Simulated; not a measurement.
Calculated with an electronic-structure code (gas phase, PBE0-D4/def2-TZVP geometries, no zero-point term in ΔE). CCSD(T)/CBS adds triple-zeta CCSD(T) − MP2 to the extrapolated MP2 energy (def2 sets, frozen cores). DFT in def2-TZVPP. B3LYP here is the variant with VWN-RPA as its local correlation; programs differ in this. Each species was taken in one conformer, which may not be the lowest.

`N[SiH2]C=O` + `OB(O)OC[SiH3]` → `N[SiH2]OC[SiH3]` + `O=CB(O)O`  (redistribution)

`N[SiH2]C=O`:

```xyz
9

N    -0.472   -0.961   -0.999
Si   -0.430   -0.236    0.537
C     0.821    1.205    0.307
O     1.419    1.340   -0.733
H    -0.891   -1.847   -1.217
H     0.214   -0.661   -1.674
H     0.065   -1.093    1.655
H    -1.735    0.327    0.983
H     1.009    1.925    1.139
```

`OB(O)OC[SiH3]`:

Cartesian coordinates in Å:
```
O 0.887 -2.239 -0.452
B -0.362 -1.700 -0.271
O -1.452 -2.510 -0.339
O -0.600 -0.377 -0.023
C 0.463 0.552 0.065
Si -0.254 2.268 0.413
H 1.603 -1.604 -0.389
H -1.208 -3.421 -0.515
H 1.040 0.588 -0.870
H 1.161 0.285 0.872
H 0.877 3.231 0.501
H -1.162 2.669 -0.689
H -0.994 2.255 1.699
```

`N[SiH2]OC[SiH3]`:

```xyz
14

N    -1.342   -1.988   -1.756
Si   -1.416   -0.814   -0.529
O     0.064   -0.170   -0.177
C     0.197    0.832    0.819
Si    2.013    1.334    0.932
H    -0.973   -2.906   -1.572
H    -1.208   -1.723   -2.718
H    -2.304    0.290   -0.983
H    -1.950   -1.453    0.704
H    -0.416    1.713    0.579
H    -0.148    0.468    1.797
H     2.844    0.160    1.302
H     2.163    2.387    1.975
H     2.475    1.872   -0.373
```

`O=CB(O)O`:

Cartesian coordinates in Å:
```
O -1.424 0.707 -1.268
C -0.359 0.139 -1.161
B 0.243 -0.116 0.305
O 1.430 -0.749 0.439
O -0.479 0.322 1.360
H 0.177 -0.193 -2.077
H 1.703 -0.853 1.355
H -1.290 0.743 1.047
```

```
        level  ΔE (eV)
     B3LYP-D4    -0.19
HF/def2-TZVPP    -0.21
```

Question: What does CCSD(T)/CBS give? (An estimate is asked.)

Answer: the program gave: -0.21 eV. The listed levels differ from it by 0.02, 0.00 eV.

Largest T1 diagnostic among the species: 0.015.

CCSD(T)/CBS has its own doubt, a few kJ/mol and more with outer-core shells, so smaller differences from it don't rank the levels.

Wall-clock times of runs on species here (8 to 14 atoms): PBE0-D4/def2-TZVPP single point (4 runs), 1.8 to 3.2 s each on 2 to 4 threads, plus one NVIDIA H100 GPU for one of the runs; B3LYP-D4/def2-TZVPP single point (4 runs), 2.2 to 4.7 s each on 2 to 4 threads, plus one NVIDIA H100 GPU for one of the runs; CCSD(T)/def2-TZVPP single point (4 runs), 4.1 s to 8.6 min each on 2 to 4 threads, plus one NVIDIA H100 GPU for one of the runs; PBE0-D4/def2-TZVP vibrational analysis (2 runs), 63 s to 1.9 min each on 2 threads. They ran on various AMD EPYC, Arm Neoverse and Intel Xeon processors. The hosts and some GPUs were shared, so the times are rough. The program was a development build.
